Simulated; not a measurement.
Charge is removed step by step from the 3s1/2 level of Db, starting from [Rn] 5f14 6d3 7s2. Calculated with a radial shooting solver on a logarithmic mesh with Libxc functionals: Dirac Kohn-Sham, PBE, spin-unpolarised, spherical densities, finite nucleus; open shells are shared between the two j in proportion to 2j + 1; Fermi nuclear charge, rms radius 5.96 fm (estimated from 0.836 A^(1/3) + 0.57 fm).

| removed (e) | E - E(0) (eV) | eigenvalue (eV) | E minus straight line (eV) |
|---|---|---|---|
| 0 | 0.000 | -8337.3 | 0.000 |
| 0.1 | 834.27 | -8348.1 | -4.918 |
| 0.2 | 1669.6 | -8359.0 | -8.753 |
| 0.3 | 2506.1 | -8369.8 | -11.501 |
| 0.4 | 3343.6 | -8380.8 | -13.159 |
| 0.5 | 4182.2 | -8391.7 | -13.723 |
| 0.6 | 5021.9 | -8402.7 | -13.188 |
| 0.7 | 5862.8 | -8413.8 | -11.551 |
| 0.8 | 6704.7 | -8424.8 | -8.810 |
| 0.9 | 7547.7 | -8435.9 | -4.961 |
| 1 | 8391.9 | -8447.1 | 0.000 |

Removing the whole electron costs 8391.9 eV by Delta-SCF, against 8337.3 eV from minus the eigenvalue at the starting occupation. Slater's transition state (half an electron removed) gives 8391.7 eV. Integrating minus the eigenvalue over the occupation (Janak's theorem) gives 8391.9 eV. The mean slope of the eigenvalue, de/dn, is 110 eV per electron.

Cost: 11 timed runs behind this needed 0.21 to 0.24 s of wall time each (median 0.22 s), on one thread (processor not recorded).
